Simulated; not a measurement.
Isoelectronic series with 46 electrons, all held in the configuration [Kr] 4d10, which need not be the ground one along the series. Calculated with a radial shooting solver on a logarithmic mesh with Libxc functionals: Dirac Kohn-Sham, LDA (Slater exchange, Perdew-Wang correlation), spin-unpolarised, spherical densities, finite nucleus; Fermi nuclear charge, rms radius of each element as measured or else 0.836 A^(1/3) + 0.57 fm. Total energies (hartree) and mean radii <r> (bohr):

ion,E (hartree),4d5/2,4d3/2,4p3/2,4p1/2
Pd,-5042.08357,1.607,1.570,1.054,1.021
In3+,-5875.89699,1.158,1.143,0.9301,0.8996
Te6+,-6782.74255,0.9495,0.9390,0.8254,0.7973
Cs9+,-7763.4661,0.8159,0.8069,0.7407,0.7143
Ce12+,-8819.2712,0.7195,0.7113,0.6716,0.6462
Pm15+,-9951.6036,0.6456,0.6378,0.6144,0.5895
Gd18+,-11162.0929,0.5864,0.5790,0.5661,0.5416
Ho21+,-12452.6830,0.5379,0.5305,0.5249,0.5004
Yb24+,-13825.4165,0.4971,0.4898,0.4893,0.4647
Ta27+,-15282.7169,0.4623,0.4551,0.4581,0.4333
Os30+,-16827.1843,0.4322,0.4249,0.4306,0.4055
Au33+,-18461.8463,0.4059,0.3986,0.4062,0.3806
Pb36+,-20189.9560,0.3826,0.3752,0.3843,0.3582
At39+,-22015.3736,0.3619,0.3544,0.3646,0.3379
Ra42+,-23941.8999,0.3434,0.3358,0.3467,0.3194
Pa45+,-25975.3583,0.3266,0.3189,0.3304,0.3024
Pu48+,-28119.7051,0.3115,0.3036,0.3155,0.2867
Bk51+,-30383.7299,0.2976,0.2897,0.3019,0.2722
Fm54+,-32772.3952,0.2850,0.2768,0.2892,0.2586
Lr57+,-35295.0428,0.2733,0.2650,0.2776,0.2459
Sg60+,-37962.1575,0.2626,0.2541,0.2667,0.2340
Mt63+,-40784.3080,0.2526,0.2440,0.2566,0.2227
Cn66+,-43775.6337,0.2434,0.2346,0.2472,0.2119

Run times: 23 timed runs behind this took 0.06 to 0.07 s of wall time each (median 0.06 s), on one thread (processor not recorded).
